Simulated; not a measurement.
Rf, 104 electrons, occupied as [Rn] 5f14 6d2 7s2. Method: non-relativistic Kohn-Sham, PBE, spin-polarised, spherical densities, point nucleus; open shells are filled with parallel spins first (spin-orbit coupling, left out, can overturn this in heavy ions); relativity is left out, which matters for an element this heavy; computed with a radial shooting solver on a logarithmic mesh with Libxc functionals.

Normalised radial functions P(r) = r R(r), r in bohr:

r,6d up,6d down,7s down
0.002458,0.0001,0.0001,0.0220
0.002908,0.0001,0.0001,0.0247
0.003413,0.0002,0.0002,0.0274
0.004005,0.0003,0.0003,0.0300
0.004738,0.0005,0.0005,0.0324
0.00556,0.0007,0.0007,0.0343
0.006524,0.0011,0.0011,0.0354
0.007718,0.0018,0.0018,0.0355
0.009057,0.0028,0.0027,0.0340
0.01063,0.0042,0.0042,0.0306
0.01257,0.0065,0.0064,0.0245
0.01475,0.0098,0.0097,0.0160
0.01731,0.0145,0.0143,0.0048
0.02048,0.0215,0.0212,-0.0095
0.02404,0.0308,0.0304,-0.0245
0.02821,0.0430,0.0425,-0.0391
0.03337,0.0596,0.0588,-0.0514
0.03916,0.0786,0.0776,-0.0570
0.04595,0.0999,0.0986,-0.0535
0.05436,0.1222,0.1206,-0.0377
0.06379,0.1392,0.1374,-0.0113
0.07485,0.1465,0.1445,0.0224
0.08855,0.1364,0.1346,0.0570
0.1039,0.1040,0.1026,0.0775
0.1219,0.0471,0.0465,0.0750
0.1442,-0.0335,-0.0331,0.0418
0.1693,-0.1155,-0.1140,-0.0127
0.1986,-0.1796,-0.1773,-0.0710
0.235,-0.2006,-0.1979,-0.1075
0.2758,-0.1578,-0.1557,-0.0959
0.3236,-0.0542,-0.0533,-0.0347
0.3828,0.0936,0.0925,0.0590
0.4492,0.2258,0.2230,0.1339
0.5272,0.3005,0.2964,0.1531
0.6236,0.2798,0.2757,0.0938
0.7318,0.1616,0.1585,-0.0206
0.8588,-0.0262,-0.0272,-0.1461
1.016,-0.2517,-0.2499,-0.2351
1.192,-0.4491,-0.4439,-0.2428
1.399,-0.5974,-0.5882,-0.1668
1.655,-0.6822,-0.6691,-0.0160
1.942,-0.6942,-0.6789,0.1598
2.279,-0.6501,-0.6367,0.3285
2.696,-0.5631,-0.5560,0.4654
3.164,-0.4612,-0.4624,0.5393
3.713,-0.3551,-0.3662,0.5533
4.392,-0.2504,-0.2688,0.5050
5.154,-0.1652,-0.1858,0.4138
6.048,-0.0995,-0.1184,0.3043
7.155,-0.0524,-0.0672,0.1964
8.396,-0.0253,-0.0354,0.1147
9.853,-0.0106,-0.0165,0.0583
11.66,-0.0036,-0.0063,0.0241
13.68,-0.0010,-0.0021,0.0087

6d up: eigenvalue -4.755 eV, 3 radial nodes at r = 0.135, 0.345, 0.842 bohr, <r> = 2.46 bohr, 90 % of the charge inside 3.87 bohr. 6d down (empty): eigenvalue -3.717 eV, 3 radial nodes at r = 0.135, 0.345, 0.841 bohr, <r> = 2.54 bohr, 90 % of the charge inside 4.07 bohr. 7s down: eigenvalue -3.701 eV, 6 radial nodes at r = 0.0184, 0.0675, 0.164, 0.345, 0.713, 1.68 bohr, <r> = 4.19 bohr, 90 % of the charge inside 6.19 bohr.

The run behind this needed 0.39 s on one thread (processor not recorded).
